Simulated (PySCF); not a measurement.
**Structure from NMR data**

An unknown has the formula C₅H₁₁ClOSi₂. Its calculated NMR data are:

$^{1}$H NMR (400 MHz, computed): δ 10.29 (s, 1H), 5.44 (t, 2H), 4.36 (s, 3H), 2.60 (s, 3H), 1.68 (t, 2H).

$^{13}$C{$^{1}$H} NMR (computed): δ 196.3, 159.7, 155.4, 26.4, 21.3.

Averaged over atoms made equivalent by symmetry, fast rotation or ring inversion, one conformer, no solvent, non-relativistic Hamiltonian. Shieldings: GIAO PBE0/pcSseg-1; geometry from GFN2-xTB; PySCF 2.14.0 with density-fitted response routines.

Shifts are taken against calculated references (same method and geometry level): $^{1}$H (σref 31.72) and $^{13}$C (σref 186.93) against TMS.

Question: Which of these isomers gave the spectra?
A. C/C([SiH3])=C(\C=O)C[SiH2]Cl
B. CC/C([SiH3])=C(/[SiH3])C(=O)Cl
C. C[SiH2]/C=C(/Cl)C(=O)C[SiH3]
D. CCC(C(=O)Cl)=C([SiH3])[SiH3]

Answer: A. 

Rings plus π bonds: 2 (no ring in the answer). 5 carbon signals for 5 carbons: no two carbons are equivalent. Carbon types of the structure: 2 × C, 1 × CH, 1 × CH2, 1 × CH3, leaving 5 H on heteroatoms. δC 196.3: aldehyde carbonyl carbon; the double bond to the heteroatom, with no lone-pair donor beside it, deshields it most. δC 159.7: β carbon of a C=C–C=O unit; conjugation with the carbonyl draws π density from the β position. δC 155.4: α carbon of a C=C–C=O unit; the olefinic region. δH 10.29: hydrogen on an aldehyde carbonyl carbon; deshielded by the polar, anisotropic C=O bond. δH 1.68: hydrogen on an allylic sp3 CH2 bonded to Si; allylic position.

The others: CCC(C(=O)Cl)=C([SiH3])[SiH3] would give 4 signals for carbon-bound and other non-exchanging H, not 5; C[SiH2]/C=C(/Cl)C(=O)C[SiH3] has carbons computed at 202.9, 160.3, 147.0, 26.3, -6.4; CC/C([SiH3])=C(/[SiH3])C(=O)Cl would give 4 signals for carbon-bound and other non-exchanging H, not 5.

Shifts are as computed. Against solution values, carbons near 30 ppm lie about +3 ppm off and those near 130 ppm about +5 ppm. Of 1309 compounds with measured shifts, 239 miss one by over three times the rms of a fit or turn the order of signals round; such compounds aren't used in these exercises. Multiplicities follow the n + 1 count of equivalent neighbours, as no J values were calculated; m marks all less simple cases, F and P coupling included.

Cost: 4 timed runs behind this (PBE0/pcSseg-1 NMR shielding; inputs of 20 atoms) took 51 s to 2 min of wall time each, on one thread of Arm Neoverse N1 or Arm Neoverse V1. The hosts were shared with other jobs, which can slow a run.
